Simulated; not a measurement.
Values are calculated unless marked as measured or tabulated.
Species: neutral aluminium. Configuration: [Ne] 3s2 3p1. Level of theory: non-relativistic Kohn-Sham, BP86, spin-polarised, spherical densities, point nucleus; open shells are filled with parallel spins first (a radial shooting solver on a logarithmic mesh with Libxc functionals).

Radial electron density D(r) = 4 pi r^2 rho(r):

```
   r/bohr * D(r) (the largest magnitude, 14.6, reaches the edge; | marks zero)
 0.003872 |*
 0.005001 |*
 0.006461 | *
 0.008345 |   *
  0.01078 |     *
  0.01393 |        *
  0.01799 |             *
  0.02324 |                   *
  0.03002 |                           *
  0.03877 |                                    *
  0.05008 |                                             *
   0.0647 |                                                    *
  0.08357 |                                                      *
    0.108 |                                                  *
   0.1395 |                                         *
   0.1801 |                                 *
   0.2346 |                                *
    0.303 |                                      *
   0.3914 |                                              *
   0.5056 |                                              *
   0.6531 |                                   *
   0.8436 |                    *
     1.09 |         *
    1.408 |    *
    1.818 |    *
    2.349 |   *
    3.034 |  *
    3.919 | *
    5.063 |*
     6.54 *
    8.448 *
    10.91 *
```

D(r) has 3 maxima, at r = 0.0809, 0.448, 2.07 bohr, and minima at 0.215, 1.67 bohr, inside which lie 2.20, 10.38 electrons.

Time and hardware: the run behind this took 0.11 s on one thread (processor not recorded).
